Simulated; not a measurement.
Results of a calculation; reference values are marked as such.
Lr78+, configuration [Ar] 3d7. Code: a radial shooting solver on a logarithmic mesh with Libxc functionals. Model: Dirac Kohn-Sham, LB94 model potential, spin-unpolarised, spherical densities, finite nucleus; open shells fill j = l - 1/2 first; Fermi nuclear charge, rms radius 5.95 fm (estimated from 0.836 A^(1/3) + 0.57 fm).

Spin-orbit splittings of the eigenvalues, e(l+1/2) - e(l-1/2), with zeta = 2 splitting/(2l+1) and mean radii in bohr:

| shell | occ. | splitting (eV) | zeta (eV) | <r> j=l-1/2 | <r> j=l+1/2 |
|---|---|---|---|---|---|
| 2p | 6 | 6935 | 4623 | 0.03709 | 0.04881 |
| 3p | 6 | 1757 | 1172 | 0.1112 | 0.1304 |
| 3d | 7 | 342.0 | 136.8 | 0.1109 | 0.1164 |

The run behind this needed 0.09 s of wall time on one thread (processor not recorded).
